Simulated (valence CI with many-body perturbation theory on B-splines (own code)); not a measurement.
## E1 transitions of Lr

Level of theory: valence CI with perturbative core correlation (CI+MBPT): three valence electrons over a frozen Dirac-Fock core [Rn] 5f14, a basis of 9 s, 9 p, 10 d, 8 f, 5 g, 3 h, 1 i functions for each j, with the one-electron correlation potential Σ1 (screened to all orders), the two-electron term Σ2, the three-electron term Σ3, Breit, model QED; selected single and double excitations, second order for the rest, scaled by the run's own slope (own B-spline code, finite nucleus).

For open d shells near neutrality this method errs by about 400 cm⁻¹ on average, and by 1,000 to 3,000 in the worst levels.

Lines 51 to 100 of 115 in falling wavelength, among levels below 33324 cm⁻¹, chosen from the strongest by gf and those to the six lowest levels. Wavelengths and rates use the calculated energies, so an error of 400 cm⁻¹ moves a line at 12700 Å by 5.1 % and its rate by three times that or more. Electric multipoles are in the length gauge, E1 and E2 with the static RPA response of the core. Weak lines are less certain than strong ones. Lines between different terms over intervals too small for the method are left out, as are lines whose strength nearly cancels. Where a level lies close to another of its J and parity, the split of strength between their lines is uncertain. The highest levels of a list are the least certain.

Names give the largest LS component (configuration and term), which can be under half, so a name can repeat, a term be missing and a line seem to break the LS rules; names also repeat where a configuration has a term twice. Letters in brackets count levels of one name in rising energy.

```csv
λ vac (Å),Upper,Lower,A (s⁻¹),log gf,Branch %
12700,6d 7s 7p 2F°_5/2,6d2 7s 4F_5/2,1.55e+05,-1.65,0.2
12650,7s2 7p 2P°_3/2,6d 7s2 2D_3/2,2.52e+05,-1.62,32.3
12500,6f 7s2 2F°_5/2,6d2 7s 4F_5/2,3.54e+04,-2.30,0.3
12450,6f 7s2 2F°_7/2,6d2 7s 4F_5/2,8.38e+04,-1.81,0.4
12380,6d 7s 7p 4P°_3/2,7s 7p2 4P_1/2,3.21e+05,-1.53,17.2
12250,6d2 7s 4P_3/2,6d 7s 7p 4F°_3/2,1.67e+04,-2.82,4.5
11660,7s2 9p 2P°_1/2,6d2 7s 4F_3/2,2.04e+04,-3.08,0.1
11610,7s2 7d 2D_5/2 [a],6d 7s 7p 4F°_3/2,7.70e+03,-3.03,0.1
11310,7s2 7d 2D_3/2,6d 7s 7p 4F°_3/2,3.11e+03,-3.62,0.0
11300,7s2 9p 2P°_1/2,7s 7p2 4P_1/2,1.45e+04,-3.25,0.1
11280,6d 7s 7p 2D°_3/2,7s2 8s 2S_1/2,5.13e+03,-3.41,0.0
11150,6f 7s2 2F°_5/2,6d2 7s 4F_3/2,2.48e+04,-2.56,0.2
10570,6d2 7s 2D_3/2,6d 7s 7p 4F°_5/2,8.35e+04,-2.25,0.2
9474,6d2 7s 2F_5/2,6d 7s 7p 4F°_5/2,9.94e+02,-4.10,0.1
9192,7s2 9s 2S_1/2,6d 7s 7p 4F°_3/2,4.23e+02,-4.97,0.0
9073,6d 7s 7p 4P°_1/2,7s2 8s 2S_1/2,2.45e+04,-3.22,1.1
8850,6d 7s 7p 4P°_3/2,7s2 8s 2S_1/2,4.27e+04,-2.70,2.3
8545,6d2 7s 2D_3/2,6d 7s 7p 4F°_3/2,6.10e+03,-3.57,0.0
8348,7s2 8s 2S_1/2,7s2 7p 2P°_3/2,3.41e+07,-0.15,50.1
8286,7s2 9p 2P°_1/2,7s2 8s 2S_1/2,3.95e+05,-2.09,1.5
7813,6d2 7s 2F_5/2,6d 7s 7p 4F°_3/2,9.81e+04,-2.27,7.2
6580,7s 7p2 4P_1/2,7s2 7p 2P°_3/2,3.30e+06,-1.37,18.5
6477,6d 7s 7p 4F°_3/2,6d 7s2 2D_5/2,1.02e+05,-2.59,2.3
6463,6d2 7s 4F_3/2,7s2 7p 2P°_3/2,1.81e+04,-3.34,1.6
6083,6d2 7s 4F_5/2,7s2 7p 2P°_3/2,5.05e+04,-2.77,32.4
5655,6d 7s 7p 4F°_5/2,6d 7s2 2D_5/2,1.92e+06,-1.26,23.6
5257,6d 7s 7p 4F°_3/2,6d 7s2 2D_3/2,4.33e+06,-1.14,97.7
5186,6d2 7s 4P_3/2,7s2 7p 2P°_3/2,5.04e+04,-3.09,13.7
5068,7s2 7d 2D_5/2 [a],7s2 7p 2P°_3/2,1.36e+07,-0.50,99.5
5009,7s2 7d 2D_3/2,7s2 7p 2P°_3/2,1.19e+07,-0.75,16.0
4853,7s2 7d 2D_5/2 [b],7s2 7p 2P°_3/2,5.40e+07,0.06,99.5
4845,7s2 8s 2S_1/2,7s2 7p 2P°_1/2,3.40e+07,-0.62,49.9
4702,6d 7s 7p 4F°_5/2,6d 7s2 2D_3/2,6.21e+06,-0.91,76.4
4602,6d 7s 7p 4D°_3/2,6d 7s2 2D_5/2,2.62e+06,-1.48,17.5
4546,7s2 9s 2S_1/2,7s2 7p 2P°_3/2,4.77e+06,-1.53,26.9
4476,6d 7s 7p 4F°_7/2,6d 7s2 2D_5/2,2.43e+06,-1.23,99.9
4431,6d 7s 7p 4P°_5/2,6d 7s2 2D_5/2,1.21e+07,-0.67,66.0
4382,6d2 7s 2D_3/2,7s2 7p 2P°_3/2,2.00e+04,-3.64,0.0
4192,7s 7p2 4P_1/2,7s2 7p 2P°_1/2,1.46e+07,-1.11,81.5
4181,7s2 8p 2P°_3/2,6d 7s2 2D_5/2,7.30e+05,-2.12,4.7
4181,6d2 7s 2F_5/2,7s2 7p 2P°_3/2,1.02e+06,-1.79,75.3
4144,6d2 7s 4F_3/2,7s2 7p 2P°_1/2,7.62e+05,-2.11,69.3
4066,6d 7s 7p 4D°_1/2,6d 7s2 2D_3/2,1.83e+07,-1.04,93.6
3975,6d 7s 7p 2D°_3/2,6d 7s2 2D_5/2,1.11e+06,-1.98,2.3
3950,6d 7s 7p 4D°_3/2,6d 7s2 2D_3/2,1.14e+07,-0.97,76.2
3942,6d 7s 7p 4D°_5/2,6d 7s2 2D_5/2,9.66e+05,-1.87,9.1
3824,6d 7s 7p 4P°_5/2,6d 7s2 2D_3/2,6.26e+06,-1.08,34.0
3810,7s2 8p 2P°_1/2,6d 7s2 2D_3/2,2.49e+06,-1.97,21.8
3636,7s2 8p 2P°_3/2,6d 7s2 2D_3/2,3.18e+05,-2.60,2.1
3624,6d 7s 7p 4P°_3/2,6d 7s2 2D_5/2,1.08e+05,-3.07,5.8
```

How does gf follow from A for the line at 4702 Å?

gf = 1.4992 × (2J+1)_upper × A / σ², with σ = 21268 cm⁻¹ and 2J+1 = 6: gf = 0.124.

The calculation behind this needed 3.4 min on one thread of Intel Xeon at 2.3 GHz. The host was shared, so the time is rough.
